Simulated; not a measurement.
A set of 12 reactions (substitution), with CCSD(T)/CBS values in kJ/mol:

```
                                                             reaction     ΔE
                    `NCO[SiH2][AlH2]` + NH₃ → `NCN` + `O[SiH2][AlH2]`    2.3
              `C=[C](O)[GaH][CH3]` + NH₃ → `C=[C](N)[GaH][CH3]` + H₂O  -17.2
                       `FCC1=C[SiH2]1` + HCl → `ClCC1=C[SiH2]1` + H–F  -26.6
 `[SiH3][N]([GeH3])c1ccccc1` + H–F → `Fc1ccccc1` + `[SiH3][NH][GeH3]`   32.8
                   `CCCCC(=O)CCCC` + H₂Te → `CCC[TeH]` + `CCCCC(C)=O`   -7.9
`CC(=O)C(C)(C)C(C)(C)C` + `CC(N)O` → `CNC(C)O` + `CC(=O)C(C)(C)C(C)C`   32.2
                        `FCC1=C[SiH2]1` + H₂S → `SC1=C[SiH2]1` + `CF`    1.1
            `[NH2][GeH2][CH]=[Se]` + HCl → `ClC=[Se]` + `[NH2][GeH3]`   48.3
                                    `COC(C)N` + NH₃ → `COC(N)N` + CH₄    5.5
                              `CC(C)C(F)F` + H–F → `CC(F)C(F)F` + CH₄   41.1
 `[CH3][Ga]([CH3])[SiH3]` + `C=COCO` → `C=COCOC` + `[CH3][GaH][SiH3]`   76.4
                   `C[Si]1(O)C=C1` + `NBBr` → `CNBBr` + `O[SiH]1C=C1`   79.0
```

Computed with an electronic-structure code on PBE0-D4/def2-TZVP structures; ΔE is electronic, products minus reactants. CBS: MP2 limit from def2 TZ/QZ plus the TZ coupled-cluster correction, frozen cores. This one scheme is used for every species. DFT in def2-TZVPP. B3LYP here is the variant with VWN-RPA as its local correlation; programs differ in this. def2 core potentials past Kr. For Br, Ga, Ge, Se, Te outer-core shells are correlated without core-valence functions, which leaves a few kJ/mol of doubt a bond. Scalar relativity is left out up to krypton. One conformer a species, not always the lowest.

(1) Give the mean, mean absolute and largest difference (level minus CCSD(T)/CBS, kJ/mol) for: r2SCAN-D4, B3LYP-D4, ωB97X-V, r2SCAN, PBE0, B3LYP, HF/def2-TZVPP, MP2/def2-TZVPP, SCS-MP2/def2-TZVPP, CCSD/def2-TZVPP, CCSD(T)/def2-TZVPP, HF/def2-QZVPP, MP2/CBS(def2), CCSD/CBS(def2). (Best estimate.)

The largest T1 diagnostic in the set is 0.014, for `ClC=[Se]` (customary mark 0.02).

CCSD(T)/CBS is a level of theory with its own doubt, and the functionals carry their triple-zeta basis error, so these figures describe this set and don't rank the functionals.

Results:

(1) The program gave:
| level | mean | mean absolute | largest |
| --- | --- | --- | --- |
| r2SCAN-D4 | -3.7 | 8.8 | -18.2 |
| B3LYP-D4 | -4.5 | 8.1 | -18.4 |
| ωB97X-V | -3.0 | 8.6 | -21.0 |
| r2SCAN | -4.8 | 9.5 | -23.7 |
| PBE0 | -5.5 | 8.3 | -24.1 |
| B3LYP | -8.7 | 13.0 | -39.9 |
| HF/def2-TZVPP | -8.4 | 16.4 | -53.2 |
| MP2/def2-TZVPP | 1.6 | 3.6 | 12.5 |
| SCS-MP2/def2-TZVPP | -1.1 | 2.2 | -3.6 |
| CCSD/def2-TZVPP | -0.1 | 5.2 | -11.2 |
| CCSD(T)/def2-TZVPP | 0.6 | 3.2 | 6.5 |
| HF/def2-QZVPP | -8.6 | 16.4 | -53.4 |
| MP2/CBS(def2) | 1.1 | 6.7 | 15.9 |
| CCSD/CBS(def2) | -0.6 | 2.2 | -7.9 |

Wall-clock times of runs on species here (2 to 28 atoms): PBE0-D4/def2-TZVPP single point (41 runs), 0.15 to 8.5 s each on 2 to 4 threads, plus one NVIDIA H100 GPU for 7 of the runs; r2SCAN-D4/def2-TZVPP single point (41 runs), 0.45 to 11 s each on 2 to 4 threads, plus one NVIDIA H100 GPU for 7 of the runs; MP2/def2-QZVPP single point (33 runs), 3.2 to 42 s each on 2 to 4 threads, plus one NVIDIA H100 GPU for 7 of the runs; PBE0-D4/def2-TZVP vibrational analysis (30 runs), 0.8 s to 4.7 min each on 2 to 4 threads. They ran on various AMD EPYC, Arm Neoverse and Intel Xeon processors (where recorded). Some hosts and some GPUs were shared, so the times are rough. The program was a development build.
